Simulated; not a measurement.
`CB(O)[SiH3]` → `BC(O)[SiH3]`  (isomerisation)

Isolated molecules relaxed with PBE0-D4/def2-TZVP; ΔE leaves out vibrations. CBS: MP2 limit from def2 TZ/QZ plus the TZ coupled-cluster correction, frozen cores. Functionals use def2-TZVPP. Each species was taken in one conformer, which may not be the lowest.

| level | ΔE (kJ/mol) | difference from CCSD(T)/CBS |
| --- | --- | --- |
| CAM-B3LYP-D4 | 230.3 | 1.0 |
| ωB97X-V | 226.4 | -2.9 |
| PBE-QIDH | 231.3 | 2.0 |
| r2SCAN | 228.7 | -0.6 |
| r2SCANh | 229.7 | 0.4 |
| CAM-B3LYP | 231.5 | 2.2 |
| RPA@PBE/def2-TZVPP | 224.3 | -5.0 |
| MP2/def2-SVP | 248.8 | 19.5 |
| CCSD/def2-SVP | 246.8 | 17.5 |
| CCSD(T)/def2-SVP | 246.3 | 17.0 |
| CCSD(T)/CBS | 229.3 | 0 |

Largest T1 diagnostic among the species: 0.013.

From BLYP to BHLYP (50 % exact exchange), in def2-TZVPP and without D4, ΔE moves by +4.3 kJ/mol. Leaving LDA and LC-ωPBE aside and taking each functional with its dispersion term where it has one, the values, not all of them listed here, spread over 17.1 kJ/mol, from revPBE-D4 to B97M-V. At CCSD(T), def2-SVP lies +17.0 kJ/mol from the extrapolated value and def2-TZVPP +1.4 kJ/mol.

CCSD(T)/CBS has its own doubt, a few kJ/mol and more with outer-core shells, so smaller differences from it don't rank the levels.

Wall times of runs on species here (11 atoms): revPBE-D4/def2-TZVPP single point (2 runs), 2.8 to 2.9 s each; CCSD(T)/def2-TZVPP single point (2 runs), 4.9 to 7.9 min each. They ran on 2 threads of Arm Neoverse V1 or Intel Xeon Platinum 8259CL. The hosts were shared, so the times are rough. The program was a development build.
